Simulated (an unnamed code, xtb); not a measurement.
# CH4F3NOW: which of two structures lies lower

Structure I is a triplet given by its coordinates and structure II is a singlet given by its coordinates. Both are isolated molecules in the gas phase, relaxed with PBE0-D4/def2-SVP.

I (Å):

```yaml
atoms:
  - { symbol: C, position_ang: [0.7382, -0.5366, 1.9532] }
  - { symbol: F, position_ang: [0.3609, 2.2368, -1.7461] }
  - { symbol: F, position_ang: [-1.4020, 1.7650, 0.1581] }
  - { symbol: F, position_ang: [1.1972, -0.3671, -1.6147] }
  - { symbol: N, position_ang: [0.0901, -0.2524, 0.7516] }
  - { symbol: O, position_ang: [-1.2660, -0.3571, -1.9942] }
  - { symbol: W, position_ang: [-0.2052, 0.7007, -0.8580] }
  - { symbol: H, position_ang: [0.4752, -1.5320, 2.3494] }
  - { symbol: H, position_ang: [0.4167, 0.2190, 2.7016] }
  - { symbol: H, position_ang: [1.8369, -0.4338, 1.8713] }
  - { symbol: H, position_ang: [-0.7497, -0.9919, -2.5200] }
```

Close contacts (Å): C1–N5 1.39, F2–W7 1.86, F3–W7 1.90, F4–W7 1.92, N5–W7 1.89, O6–W7 1.88, C1–H8 1.10, C1–H9 1.11, C1–H10 1.11, O6–H11 0.97, W7–H11 2.43.

II (Å):

```yaml
atoms:
  - { symbol: C, position_ang: [0.2205, -0.1980, 0.4440] }
  - { symbol: F, position_ang: [0.6214, 2.4022, -0.8426] }
  - { symbol: F, position_ang: [-1.7700, 1.7195, -0.3193] }
  - { symbol: F, position_ang: [1.0639, 0.3314, -2.2493] }
  - { symbol: N, position_ang: [0.7569, -0.7371, 1.6506] }
  - { symbol: O, position_ang: [-1.4857, -0.3896, -1.9300] }
  - { symbol: W, position_ang: [-0.2840, 0.7260, -0.9679] }
  - { symbol: H, position_ang: [1.1155, -1.6967, 1.5326] }
  - { symbol: H, position_ang: [0.0597, -0.7700, 2.4105] }
  - { symbol: H, position_ang: [1.5450, -0.1687, 1.9981] }
  - { symbol: H, position_ang: [-1.7775, -1.2759, -1.7060] }
```

Close contacts (Å): C1–N5 1.43, C1–W7 1.76, F2–W7 1.91, F3–W7 1.90, F4–W7 1.90, O6–W7 1.90, N5–H8 1.03, N5–H9 1.03, N5–H10 1.03, O6–H11 0.96, W7–H11 2.60.

Problem. Estimate E(II) − E(I) at the level CCSD(T)/def2-SVP + ΔMP2/def2-TZVPP.

Solution. Calculated at CCSD(T)/def2-SVP + ΔMP2/def2-TZVPP: E(II) − E(I) = −33.2 kJ/mol, so structure II lies lower.

The same difference at several levels:

```
                             level          geometry  E(II) − E(I) (kJ/mol)  departure from the last row (kJ/mol)  job, with rough time for the two
                  PBE0-D4/def2-SVP  PBE0-D4/def2-SVP                   +10.2                                 +43.4             optimisation, 6.1 min
                       HF/def2-SVP  PBE0-D4/def2-SVP                  +135.5                                +168.7           part of the CCSD(T) run
                      MP2/def2-SVP  PBE0-D4/def2-SVP                  −100.3                                 −67.1           part of the CCSD(T) run
                  CCSD(T)/def2-SVP  PBE0-D4/def2-SVP                   −21.0                                 +12.2                      single point
CCSD(T)/def2-SVP + ΔMP2/def2-TZVPP  PBE0-D4/def2-SVP                   −33.2                                                    single point, 12 min
```

PBE0-D4/def2-SVP, HF/def2-SVP put the two in the other order. The largest departure from CCSD(T)/def2-SVP + ΔMP2/def2-TZVPP is that of HF/def2-SVP, 168.7 kJ/mol. No reliable frequencies are at hand for II, so it isn't confirmed as a minimum. Levels run at GFN2-xTB geometries aren't shown. The last row adds to CCSD(T) the change of the MP2 difference between the two basis sets, here −12.2 kJ/mol. The triplet state of I needn't be its ground state.

Open shells are spin-unrestricted. The correlated steps freeze 6 core orbitals. Atoms past krypton carry core potentials in the def2 sets and no spin–orbit term is included. Run with the unnamed code, xtb 6.7.1; the last row on 2 threads of Arm Neoverse V2 on a shared host.

Wall time of the runs with 11 atoms in the input: unnamed code (8 runs), 3.9 s to 9.2 min each. They ran on 2 threads of Arm Neoverse V2. Each time covers all that its run computed. The machines were shared, and the unnamed code was a development build.
